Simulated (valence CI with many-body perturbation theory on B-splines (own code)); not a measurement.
The numbers below are computed, except where a source is named.
Level structure of Rg⁷⁷⁺

Level of theory: configuration interaction combined with many-body perturbation theory (CI+MBPT): six valence electrons over a frozen Dirac-Fock core [Ar] 3d10, a basis of 9 s, 9 p, 8 d, 6 f, 3 g, 1 h functions for each j, with the one-electron correlation potential Σ1, the two-electron term Σ2, the three-electron term Σ3, Breit, model QED; selected CI, second order for the rest, scaled by the run's own slope (own B-spline code, finite nucleus).

The last digits are not significant, and no measured levels were compared; by estimate large intervals hold to a few tenths of a per cent, small ones and those within an open d or f shell to about a per cent. Among the levels kept, up to 740 cm⁻¹ of a level comes from second order outside the variational space, and about a tenth of that is noise between levels of different J, which matters for small intervals. The start configuration was taken from a lighter ion of the sequence.

Levels 1 to 44 of 44, with energies above the lowest level, (4s^2 4p1/2^2 4p3/2^2) J=2. "Leading %" is the weight of the configuration and term that name the level; weights of strongly mixed levels are sums over their largest components and can fall short, and the name can then belong to a minority configuration. In the jj column 3d3/2^4 stands for four electrons in 3d with j = 3/2.

| No. | Configuration | Term | J | E (eV) | Leading % | g | Leading jj | Second component |
| --- | --- | --- | --- | --- | --- | --- | --- | --- |
| 1 | 4s²4p⁴ | ³P | 2 | 0.0 | 67 | 1.323 | 4s^2 4p1/2^2 4p3/2^2 (100 %) | 33 % 4s²4p⁴ ¹D |
| 2 | 4s²4p⁴ | ¹S | 0 | 15.8 | 66 |  | 4s^2 4p1/2^2 4p3/2^2 (100 %) | 34 % 4s²4p⁴ ³P |
| 3 | 4s²4p³4d | ³D° | 2 | 294.7 | 33 | 1.045 | 4s^2 4p1/2^2 4p3/2 4d3/2 (100 %) | 19 % 4s²4p³4d ³F° |
| 4 | 4s²4p³4d | ³P° | 0 | 300.2 | 65 |  | 4s^2 4p1/2^2 4p3/2 4d3/2 (100 %) | 23 % 4s²4p³4d ⁵D° |
| 5 | 4s²4p³4d | ³D° | 1 | 302.0 | 36 | 1.074 | 4s^2 4p1/2^2 4p3/2 4d3/2 (100 %) | 27 % 4s²4p³4d ³P° |
| 6 | 4s²4p³4d | ³F° | 3 | 302.2 | 27 | 1.065 | 4s^2 4p1/2^2 4p3/2 4d3/2 (99 %) | 22 % 4s²4p³4d ³G° |
| 7 | 4s²4p³4d | ³F° | 4 | 458.2 | 52 | 1.240 | 4s^2 4p1/2^2 4p3/2 4d5/2 (100 %) | 23 % 4s²4p³4d ⁵D° |
| 8 | 4s²4p³4d | ³D° | 2 | 467.2 | 34 | 1.212 | 4s^2 4p1/2^2 4p3/2 4d5/2 (100 %) | 22 % 4s²4p³4d ³P° |
| 9 | 4s²4p³4d | ³D° | 3 | 484.4 | 47 | 1.216 | 4s^2 4p1/2^2 4p3/2 4d5/2 (99 %) | 15 % 4s²4p³4d ¹F° |
| 10 | 4s²4p³4d | ³D° | 1 | 491.6 | 32 | 1.068 | 4s^2 4p1/2^2 4p3/2 4d5/2 (99 %) | 29 % 4s²4p³4d ³P° |
| 11 | 4s²4p²4d² | ³F | 2 | 595.3 | 41 | 0.773 | 4s^2 4p1/2^2 4d3/2^2 (100 %) | 21 % 4s²4p²4d² ⁵G |
| 12 | 4s²4p²4d² | ³P | 0 | 612.4 | 59 |  | 4s^2 4p1/2^2 4d3/2^2 (100 %) | 24 % 4s²4p²4d² ⁵D |
| 13 | 4s²4p²4d² | ³F | 3 | 764.3 | 30 | 1.063 | 4s^2 4p1/2^2 4d3/2 4d5/2 (89 %) | 17 % 4s²4p²4d² ⁵G |
| 14 | 4s²4p²4d² | ¹G | 4 | 767.0 | 20 | 1.032 | 4s^2 4p1/2^2 4d3/2 4d5/2 (75 %) | 17 % 4s²4p²4d² ³H |
| 15 | 4s²4p²4d² | ³F | 2 | 771.9 | 21 | 1.129 | 4s^2 4p1/2^2 4d3/2 4d5/2 (91 %) | 15 % 4s²4p²4d² ³P |
| 16 | 4s²4p²4d² | ³P | 1 | 777.4 | 38 | 1.495 | 4s^2 4p1/2^2 4d3/2 4d5/2 (100 %) | 30 % 4s²4p²4d² ⁵D |
| 17 | 4s²4p³4f | ³F | 3 | 791.7 | 30 | 0.984 | 4s^2 4p1/2^2 4p3/2 4f5/2 (89 %) | 18 % 4s²4p³4f ³G |
| 18 | 4s²4p³4f | ³F | 2 | 796.6 | 36 | 0.920 | 4s^2 4p1/2^2 4p3/2 4f5/2 (92 %) | 20 % 4s²4p³4f ³D |
| 19 | 4s²4p³4f | ³D | 1 | 799.8 | 60 | 0.483 | 4s^2 4p1/2^2 4p3/2 4f5/2 (100 %) | 23 % 4s²4p³4f ⁵F |
| 20 | 4s²4p³4f | ³G | 4 | 808.0 | 22 | 1.056 | 4s^2 4p1/2^2 4p3/2 4f5/2 (73 %) | 15 % 4s²4p³4f ³H |
| 21 | 4s²4p³4f | ³G | 5 | 847.6 | 52 | 1.190 | 4s^2 4p1/2^2 4p3/2 4f7/2 (100 %) | 23 % 4s²4p³4f ⁵F |
| 22 | 4s²4p³4f | ³F | 3 | 848.1 | 33 | 1.140 | 4s^2 4p1/2^2 4p3/2 4f7/2 (99 %) | 21 % 4s²4p³4f ³D |
| 23 | 4s²4p³4f | ³F | 4 | 850.0 | 46 | 1.153 | 4s^2 4p1/2^2 4p3/2 4f7/2 (92 %) | 16 % 4s²4p³4f ¹G |
| 24 | 4s²4p³4f | ¹D | 2 | 861.9 | 28 | 1.039 | 4s^2 4p1/2^2 4p3/2 4f7/2 (98 %) | 20 % 4s²4p³4f ³F |
| 25 | 4s²4p⁴ | ³P | 1 | 889.7 | 99 | 1.487 | 4s^2 4p1/2 4p3/2^3 (99 %) |  |
| 26 | 4s²4p⁴ | ¹D | 2 | 897.1 | 66 | 1.147 | 4s^2 4p1/2 4p3/2^3 (99 %) | 32 % 4s²4p⁴ ³P |
| 27 | 4s²4p²4d² | ³F | 4 | 947.7 | 33 | 1.178 | 4s^2 4p1/2^2 4d5/2^2 (96 %) | 12 % 4s²4p²4d² ⁵D |
| 28 | 4s²4p²4d² | ³P | 2 | 952.1 | 22 | 1.188 | 4s^2 4p1/2^2 4d5/2^2 (98 %) | 16 % 4s²4p²4d² ¹D |
| 29 | 4s²4p²4d² | ³P | 0 | 967.3 | 62 |  | 4s^2 4p1/2^2 4d5/2^2 (99 %) | 20 % 4s²4p²4d² ¹S |
| 30 | 4s²4p²4d4f | ³H° | 4 | 1079.1 | 42 | 0.822 | 4s^2 4p1/2^2 4d3/2 4f5/2 (100 %) | 23 % 4s²4p²4d4f ⁵I° |
| 31 | 4s²4p²4d4f | ³F° | 2 | 1085.6 | 38 | 0.824 | 4s^2 4p1/2^2 4d3/2 4f5/2 (99 %) | 11 % 4s²4p²4d4f ¹D° |
| 32 | 4s²4p²4d4f | ³G° | 3 | 1098.4 | 40 | 0.816 | 4s^2 4p1/2^2 4d3/2 4f5/2 (99 %) | 16 % 4s²4p²4d4f ⁵H° |
| 33 | 4s4p⁵ | ³P° | 2 | 1106.6 | 94 | 1.477 | 4s 4p1/2^2 4p3/2^3 (94 %) |  |
| 34 | 4s²4p²4d4f | ³D° | 1 | 1109.0 | 36 | 0.879 | 4s^2 4p1/2^2 4d3/2 4f5/2 (99 %) | 12 % 4s²4p²4d4f ¹P° |
| 35 | 4s4p⁵ | ¹P° | 1 | 1128.2 | 56 | 1.169 | 4s 4p1/2^2 4p3/2^3 (86 %) | 31 % 4s4p⁵ ³P° |
| 36 | 4s²4p²4d4f | ³G° | 4 | 1143.0 | 23 | 1.059 | 4s^2 4p1/2^2 4d3/2 4f7/2 (99 %) | 9 % 4s²4p²4d4f ¹G° |
| 37 | 4s²4p²4d4f | ³F° | 3 | 1148.6 | 25 | 1.138 | 4s^2 4p1/2^2 4d3/2 4f7/2 (99 %) | 11 % 4s²4p²4d4f ³D° |
| 38 | 4s²4p²4d4f | ³H° | 5 | 1151.9 | 28 | 1.029 | 4s^2 4p1/2^2 4d3/2 4f7/2 (97 %) | 14 % 4s²4p²4d4f ³I° |
| 39 | 4s²4p²4d4f | ³P° | 2 | 1155.4 | 25 | 1.301 | 4s^2 4p1/2^2 4d3/2 4f7/2 (100 %) | 10 % 4s²4p²4d4f ³D° |
| 40 | 4s²4p³4d | ³F° | 2 | 1175.9 | 44 | 1.025 | 4s^2 4p1/2 4p3/2^2 4d3/2 (99 %) | 29 % 4s²4p³4d ⁵D° |
| 41 | 4s²4p³4d | ⁵D° | 1 | 1176.4 | 44 | 1.021 | 4s^2 4p1/2 4p3/2^2 4d3/2 (97 %) | 41 % 4s²4p³4d ³D° |
| 42 | 4s²4p³4d | ⁵D° | 0 | 1177.7 | 55 |  | 4s^2 4p1/2 4p3/2^2 4d3/2 (99 %) | 23 % 4s²4p³4d ³P° |
| 43 | 4s²4p³4d | ³G° | 3 | 1182.9 | 37 | 1.054 | 4s^2 4p1/2 4p3/2^2 4d3/2 (99 %) | 26 % 4s²4p³4d ³F° |
| 44 | 4s²4p³4d | ³G° | 4 | 1188.3 | 50 | 1.037 | 4s^2 4p1/2 4p3/2^2 4d3/2 (99 %) | 39 % 4s²4p³4d ¹G° |

The ionisation energy to 4s²4p³ ²P°3/2 of the next ion comes out as 6342.6 eV. All 44 levels together are meant to be complete up to 1188.8 eV.

Time and hardware: the calculation behind this took 12 min (wall time) on one thread of Intel Xeon at 2.3 GHz. The host was shared with other jobs.
